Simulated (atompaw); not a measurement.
**Sn (Z = 50): PAW (atompaw) pseudisation with LDA (PW92), scalar-relativistic reference atom.**

```
Element                 : Sn (Z = 50)
Generator               : atompaw 4.2.0.5
Type                    : PAW
Functional              : LDA (PW92)
Relativity              : scalar-relativistic
Frozen core             : [Kr]
Valence charge          : 14
Reference configuration : 4d10 5s2 5p0.5 (charge +1.5)
Partial waves           : 5s (bound): rc 2.20 bohr; 5s channel at -0.25 Ry: rc 2.20 bohr; 5p (bound): rc 1.95 bohr; 5p channel at -0.45 Ry: rc 2.20 bohr; 4d (bound): rc 1.70 bohr; 4d channel at -2.15 Ry: rc 1.70 bohr
Local potential         : ultrasoft scheme with l = 3 at 0 Ry, radius 1.50 bohr
Core correction         : smooth core density matched at 1.95 bohr
Augmentation charge     : sinc compensation charge, radius 2.00 bohr; PAW radius 2.20 bohr; waves and projectors: modrrkj vanderbiltortho
```

All-electron outer shells of the reference configuration (LDA (PW92), scalar-relativistic, ld1.x):

```json
{"shell": "4p", "level (eV)": "-102.23", "outermost node (bohr)": "0.41", "outermost maximum (bohr)": "0.79"}
{"shell": "4d", "level (eV)": "-38.51", "outermost node (bohr)": "0.39", "outermost maximum (bohr)": "0.88"}
{"shell": "5s", "level (eV)": "-22.24", "outermost node (bohr)": "0.98", "outermost maximum (bohr)": "1.97"}
{"shell": "5p", "level (eV)": "-14.23", "outermost node (bohr)": "1.08", "outermost maximum (bohr)": "2.34"}
```

**Question.** Does the generator finish with these settings?

**Answer.** No. atompaw 4.2.0.5 stopped with "atompaw: The overlap operator has at least one negative eigenvalue!": the overlap operator built from these waves and projectors is not positive definite.

The atompaw run behind this lasted 2.1 s of wall time on one thread (processor not recorded).
